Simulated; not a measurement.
U III, 90 electrons, occupied as [Rn] 5f4. Calculated with a radial shooting solver on a logarithmic mesh with Libxc functionals: Dirac Kohn-Sham, Slater X-alpha with alpha = 0.818, spin-unpolarised, spherical densities, finite nucleus; open shells are shared between the two j in proportion to 2j + 1; Fermi nuclear charge, rms radius 5.8571 fm.

Spin-orbit splittings of the eigenvalues, e(l+1/2) - e(l-1/2), with zeta = 2 splitting/(2l+1) and mean radii in bohr:

\begin{tabular}{lrrrrr}
shell & occ. & splitting (eV) & zeta (eV) & <r> j=l-1/2 & <r> j=l+1/2 \\ \hline
2p & 6 & 3841 & 2561 & 0.04570 & 0.05592 \\
3p & 6 & 886.2 & 590.8 & 0.1380 & 0.1564 \\
3d & 10 & 180.4 & 72.15 & 0.1347 & 0.1402 \\
4p & 6 & 231.8 & 154.5 & 0.3174 & 0.3539 \\
4d & 10 & 42.81 & 17.12 & 0.3503 & 0.3612 \\
4f & 14 & 11.22 & 3.206 & 0.3499 & 0.3553 \\
5p & 6 & 55.26 & 36.84 & 0.6913 & 0.7707 \\
5d & 10 & 8.206 & 3.283 & 0.8638 & 0.8923 \\
5f & 4 & 0.8416 & 0.2404 & 1.455 & 1.501 \\
6p & 6 & 8.859 & 5.906 & 1.650 & 1.885 \\
\end{tabular}

Cost: the calculation behind this needed 0.18 s of wall time on one thread (processor not recorded).
